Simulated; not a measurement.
Values are calculated unless marked as measured or tabulated.
Task: Spin polarisation of the 5p1 shell in the tin ion Sn+. Start: [Kr] 4d10 5s2 5p(up 0.5, down 0.5); electrons of 5p are moved from spin down to spin up, other shells keep equal spins. Level of theory: non-relativistic Kohn-Sham, PBE, spin-polarised, spherical densities, point nucleus (a radial shooting solver on a logarithmic mesh with Libxc functionals). Estimate the energy gained and the exchange splitting at a moment of 1 Bohr magnetons.

Result: At moment 1 the spin-polarisation energy is -0.203 eV and the 5p exchange splitting 0.816 eV, that is 0.816 eV per Bohr magneton; E = -I m^2/4 would give I = 0.813 eV.

Run times: two timed runs behind this took 0.2 s of wall time each, on one thread (processor not recorded).
